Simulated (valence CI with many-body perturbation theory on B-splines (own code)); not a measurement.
**Energy levels of Lr**

Computed by valence CI with perturbative core correlation (CI+MBPT): three valence electrons over a frozen Dirac-Fock core [Rn] 5f14, a basis of 7 s, 7 p, 8 d, 6 f, 4 g, 1 h functions for each j, with the one-electron correlation potential Σ1, the two-electron term Σ2, the three-electron term Σ3, Breit, model QED; selected CI, second order for the rest, scaled by the run's own slope (own B-spline code, finite nucleus).

With an open or low-lying d shell, typical errors are a few hundred cm⁻¹, and configurations can be misplaced against each other by 1,000 to 3,000.

Levels 1 to 35 of 35, with energies above the lowest level, 7s2 7p 2P°_1/2. "Leading %" is the weight of the configuration and term that name the level; weights of strongly mixed levels are sums over their largest components and can fall short, so below about 35 % the name and the second component can differ from the true leading terms, or belong to a minority configuration. Lifetimes count E1, E2, E3, M1 and M2 decay at the calculated energies, and are blank where another channel may lead or the interval is too uncertain; long ones can be off by a factor of two.

```csv
No.,Configuration,Term,J,E (cm⁻¹),Leading %,g,Lifetime,Second component
1,7s2 7p,2P°,1/2,0.0,89,0.664,,5 % 6d 7s 7p 2P°
2,6d 7s2,2D,3/2,876,91,0.800,,
3,6d 7s2,2D,5/2,4441,90,1.200,2.05 s,
4,7s2 7p,2P°,3/2,8647,88,1.334,1.36 μs,4 % 6d 7s 7p 2P°
5,6d 7s 7p,4F°,3/2,19815,80,0.476,227 ns,12 % 6d 7s 7p 2D°
6,7s2 8s,2S,1/2,20596,87,2.014,14.6 ns,
7,6d 7s 7p,4F°,5/2,22069,69,1.066,125 ns,14 % 6d 7s 7p 2D°
8,7s 7p2,4P,1/2,23963,41,2.487,56.4 ns,33 % 6d2 7s 4P
9,6d2 7s,4F,3/2,24300,91,0.426,894 ns,5 % 6d2 7s 2D
10,6d2 7s,4F,5/2,25265,87,1.041,6.22 μs,5 % 6d2 7s 2D
11,6d 7s 7p,4D°,1/2,25375,57,0.316,51.2 ns,22 % 7s2 8p 2P°
12,6d 7s 7p,4D°,3/2,26105,55,1.289,67.9 ns,14 % 6d 7s 7p 4P°
13,6d 7s 7p,4F°,7/2,26716,79,1.256,425 ns,11 % 6d 7s 7p 4D°
14,6d 7s 7p,4P°,5/2,26940,36,1.373,54.6 ns,27 % 6d 7s 7p 2D°
15,7s2 8p,2P°,1/2,26978,65,0.503,90.8 ns,25 % 6d 7s 7p 4D°
16,6d2 7s,4F,7/2,27000,95,1.236,841 μs,
17,6d2 7s,4P,3/2,28066,54,1.596,752 ns,27 % 7s 7p2 4P
18,7s2 8p,2P°,3/2,28222,78,1.319,65.0 ns,11 % 6d 7s 7p 4D°
19,7s2 7d,2D,5/2,28457,42,1.281,49.9 ns,17 % 6d2 7s 4P
20,7s2 7d,2D,3/2,28596,80,0.879,13.6 ns,6 % 6d2 7s 4P
21,6d2 7s,4F,9/2,28839,92,1.324,,4 % 6d2 7s 2G
22,7s2 7d,2D,5/2,29322,45,1.331,21.0 ns,26 % 6d2 7s 4P
23,6d 7s 7p,2D°,3/2,29532,62,0.872,20.8 ns,13 % 6d 7s 7p 4F°
24,6d 7s 7p,4D°,5/2,29734,49,1.245,94.8 ns,20 % 6d 7s 7p 2D°
25,7s2 9s,2S,1/2,30580,89,2.006,54.7 ns,
26,6d2 7s,2D,3/2,31626,60,0.871,21.0 ns,11 % 7s 7p2 2D
27,6d 7s 7p,4P°,1/2,31671,84,2.457,463 ns,5 % 6d 7s 7p 4D°
28,6d 7s 7p,4P°,3/2,31960,55,1.510,514 ns,18 % 6d 7s 7p 4D°
29,6d 7s 7p,4D°,7/2,32050,65,1.360,1.60 μs,13 % 6d 7s 7p 4F°
30,6d 7s 7p,4F°,9/2,32570,95,1.334,3.63 μs,
31,7s2 9p,2P°,1/2,32658,84,0.706,42.0 ns,
32,6d2 7s,2F,5/2,32753,42,1.141,852 ns,23 % 6d2 7s 4P
33,6d 7s 7p,2F°,5/2,33017,31,1.136,12.2 ns,27 % 6d 7s 7p 4P°
34,6f 7s2,2F°,5/2,33075,73,0.922,85.3 ns,7 % 6d 7s 7p 2F°
35,6f 7s2,2F°,7/2,33100,88,1.152,50.2 ns,
```

Names give the largest LS component (configuration and term), which can be under half, so a name can repeat, a term be missing and a line seem to break the LS rules; names also repeat where a configuration has a term twice.

Where two levels of one J and parity lie close, their mixing, g and order are uncertain.

The ionisation energy to 7s2 1S_0 of the next ion comes out as 4.981 eV (NIST: 4.96 ± 0.05 eV (measured)). All 35 levels together are meant to be complete up to 33267 cm⁻¹.

Cost: the calculation behind this took 1.8 min (wall time) on one thread of Arm Neoverse V2. The host was shared with other jobs, which can slow a run.
